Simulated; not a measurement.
## What each rung costs, and what it gives

Saddle point of CH₉NOSi, closed shell (CH₆OSi ([CH3][O][SiH3]) + NH₃ → SiNH₅ ([NH2][SiH3]) + CH₄O ([CH3][OH]); bonds formed: Si1–N8, O2–H7; bonds broken: Si1–O2, H7–N8), PBE0-D4/def2-TZVP structure:

Si1  (-0.511, 1.034, 0.520)
O2  (0.137, -0.290, -0.862)
C3  (-0.493, -1.500, -1.150)
H4  (-1.519, -0.007, 0.880)
H5  (-0.755, 1.994, -0.583)
H6  (-0.688, 1.947, 1.720)
H7  (1.109, -0.106, -0.074)
N8  (1.307, 0.678, 0.835)
H9  (0.123, -2.358, -0.851)
H10  (-0.691, -1.586, -2.224)
H11  (-1.453, -1.579, -0.620)
H12  (1.504, 0.319, 1.761)
H13  (1.929, 1.454, 0.649)
(Å)

Barriers are electronic and count from the start structure reached by relaxing down the imaginary mode.

Program: an electronic-structure code. Basis: as named in each row. Cores are frozen in the correlated methods. B3LYP uses VWN-RPA correlation. Extrapolation: Hartree–Fock as exp(−7.88 √X), correlation as X^−2.97.

Times are rough, for one single point on 4 threads of a shared host (Arm Neoverse V2).

The estimate by CCSD(T) at an estimated basis limit (MP2 extrapolated from triple and quadruple zeta, plus CCSD(T) − MP2 in triple zeta) is 33.20 kcal/mol.

```
      method       basis  time (s)  barrier (kcal/mol)  method less estimate
          HF      STO-3G   under 1               39.45                  6.26
      PBE-D4      STO-3G   under 1               -3.41                -36.61
       SPW92    def2-SVP   under 1               10.85                -22.35
    B3LYP-D4       6-31G   under 1               16.15                -17.05
      PBE-D4    def2-SVP   under 1               20.21                -12.99
     PBE0-D4    def2-SVP   under 1               23.65                 -9.55
       SPW92  def2-TZVPP         1               16.26                -16.94
      PBE-D4  def2-TZVPP         2               25.21                 -7.99
     BLYP-D4  def2-TZVPP         2               30.60                 -2.60
    B3LYP-D4  def2-TZVPP         2               32.61                 -0.59
    BHLYP-D4  def2-TZVPP         2               36.63                  3.43
     PBE0-D4  def2-TZVPP         2               28.39                 -4.81
CAM-B3LYP-D4  def2-TZVPP         2               32.51                 -0.69
     wB97M-V    def2-SVP         3               26.48                 -6.72
   r2SCAN-D4  def2-TZVPP         3               28.75                 -4.45
  r2SCAN0-D4  def2-TZVPP         4               30.68                 -2.52
     CCSD(T)    def2-SVP         4               31.66                 -1.53
      B2PLYP  def2-TZVPP         4               33.36                  0.17
    PBE-QIDH  def2-TZVPP         4               30.70                 -2.50
  RPA on PBE  def2-TZVPP         4               33.59                  0.39
     wB97X-V  def2-TZVPP         6               32.21                 -0.99
     wB97M-V  def2-TZVPP         7               31.69                 -1.51
      B97M-V  def2-TZVPP         8               33.25                  0.05
         MP2  def2-QZVPP        20               31.63                 -1.57
     CCSD(T)  def2-TZVPP       130               33.20                  0.00
```

All methods are single points on the PBE0-D4 structures; a negative value means that the method puts the saddle structure below the start.

No T1 diagnostic of these runs exceeds 0.011.

Labels in which every atom is bracketed show which atoms are joined, not bond orders.
